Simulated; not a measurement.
Input (PBE0/STO-3G):

Input:
```yaml
crystal:
  periodic: [false, false, false]
  atoms:
    - {symbol: Si, position_ang: [0.85940154, -0.21254147, 0.82318077]}
    - {symbol: H, position_ang: [1.90355144, -0.47605547, -0.29003220]}
    - {symbol: Cl, position_ang: [-0.81971605, 0.20303742, -0.66085286]}
basis:
  gaussian:
    orbitals: STO-3G
hamiltonian:
  xc: {name: PBE0}
total_charge: -1
magnetization: {spin_polarized: true, initial_magnetization: 1}
```

End of the output:

```
WARN dft: RAYON_NUM_THREADS=1 ignored (pool sized by the plan → 1); use --threads N
Functional definition: PBE0
integrals: 0.00 GiB planned
201 factors; integrals over basis functions are off by at most 1.1e-5 eV
mean field: 0.07 GiB planned
mean field evaluation 1: about -20177.6859 eV, gradient 4.9e0 eV
mean field evaluation 2: about -20177.8667 eV, gradient 2.4e0 eV
mean field evaluation 4: about -20177.9224 eV, gradient 6.7e-2 eV
mean field evaluation 8: about -20177.9234 eV, gradient 6.7e-4 eV
mean field -20177.92336847 eV, -741.5250067034 hartree, gradient 6.9e-6 eV, S^2 0.751869; 0 other end points of the search recorded, 0 dependent functions left out
reference -20177.92337907 eV, -741.5250070930 hartree; 17, 16 occupied and 2, 3 virtual orbitals, 201 factors
Total energy: -20177.92337907 eV, -741.5250070930 hartree
```
